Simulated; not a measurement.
The numbers below are computed, except where a source is named.
Q: These are the eigenvalues of the occupied orbitals of an atom or ion with whole-number occupations (hartree). Level of theory: scalar-relativistic Kohn-Sham, r2SCAN, spin-polarised, spherical densities, finite nucleus; meta-GGA in the generalised Kohn-Sham scheme; Fermi nuclear charge, rms radius of each element as measured or else 0.836 A^(1/3) + 0.57 fm (a radial shooting solver on a logarithmic mesh with Libxc functionals).

1s: -5294.134
2s: -1162.323
2p: -972.7479
3s: -422.1850
3p: -369.3868
3d: -330.7044

Which element is it, and in what charge state? The configuration may be excited. Open shells, if any, are filled with parallel spins first.

A: Z = 99, einsteinium, charge +71: Es71+ in [Ar] 3d10. The list shows which subshells hold electrons but not how many an open one holds; the 1s level, -5294.1 hartree, gives Z - s = 102.9 by -(Z - s)^2/2, which with screening and relativity narrows Z to a few neighbours, and the depths of the outer levels then fix element, charge and occupations together.

Timing: the run behind this took 0.2 s on one thread (processor not recorded).
